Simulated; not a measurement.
All-electron atom: the thorium ion Th18+ in [Xe] 4f14 5d4 (the NIST ground configuration).

All-electron calculation, non-relativistic Kohn-Sham, LDA (Slater exchange, Perdew-Wang correlation), spin-unpolarised, spherical densities, point nucleus; relativity is left out, which matters for an element this heavy. Program: a radial shooting solver on a logarithmic mesh with Libxc functionals.

Energy parts (hartree):
total: -24246.3593
kinetic: 24240.1164
electron-nucleus: -56581.8703
Hartree: 8491.4538
exchange-correlation: -396.0592

Orbitals (lengths in bohr, moments of r in powers of bohr; r(max) is where P^2 peaks):
1s: occ. 2; eigenvalue (hartree) -3537.689; r(max) 0.01116; <r^2> 0.0003776; <r^4> 3.588e-07; <1/r> 89.40
2s: occ. 2; eigenvalue (hartree) -621.5249; r(max) 0.06044; <r^2> 0.005807; <r^4> 0.00005634; <1/r> 21.18
2p: occ. 6; eigenvalue (hartree) -601.4175; r(max) 0.04677; <r^2> 0.004265; <r^4> 0.00003495; <1/r> 21.23
3s: occ. 2; eigenvalue (hartree) -165.0193; r(max) 0.1636; <r^2> 0.03512; <r^4> 0.001825; <1/r> 8.320
3p: occ. 6; eigenvalue (hartree) -155.2106; r(max) 0.1533; <r^2> 0.03206; <r^4> 0.001586; <1/r> 8.287
3d: occ. 10; eigenvalue (hartree) -136.8460; r(max) 0.1195; <r^2> 0.02430; <r^4> 0.001017; <1/r> 8.237
4s: occ. 2; eigenvalue (hartree) -50.47895; r(max) 0.3576; <r^2> 0.1587; <r^4> 0.03568; <1/r> 3.757
4p: occ. 6; eigenvalue (hartree) -45.99014; r(max) 0.3543; <r^2> 0.1595; <r^4> 0.03680; <1/r> 3.682
4d: occ. 10; eigenvalue (hartree) -37.62373; r(max) 0.3419; <r^2> 0.1589; <r^4> 0.03854; <1/r> 3.532
4f: occ. 14; eigenvalue (hartree) -26.06911; r(max) 0.2910; <r^2> 0.1509; <r^4> 0.03993; <1/r> 3.292
5s: occ. 2; eigenvalue (hartree) -20.07233; r(max) 0.7269; <r^2> 0.6274; <r^4> 0.5374; <1/r> 1.811
5p: occ. 6; eigenvalue (hartree) -18.27246; r(max) 0.7465; <r^2> 0.6707; <r^4> 0.6199; <1/r> 1.739
5d: occ. 4; eigenvalue (hartree) -15.06669; r(max) 0.7911; <r^2> 0.7760; <r^4> 0.8473; <1/r> 1.591
6s: occ. 0; eigenvalue (hartree) -10.64139; r(max) 1.334; <r^2> 1.932; <r^4> 4.944; <1/r> 1.024
6p: occ. 0; eigenvalue (hartree) -9.85219; r(max) 1.389; <r^2> 2.098; <r^4> 5.855; <1/r> 0.9830

The highest occupied level is 5d at -409.99 eV. For comparison, the ionisation energy in NIST's Atomic Spectra Database is 424 eV (theoretical). In exact Kohn-Sham theory the highest level is minus the ionisation energy, but local and semilocal functionals leave it too shallow, through self-interaction and a potential that decays too fast; potentials with the right tail come closer.

Beside tabulated values, note that spin-unpolarised runs miss the spin-polarisation part of the exchange energy of open shells.

The run behind this needed 0.13 s on one thread (processor not recorded).
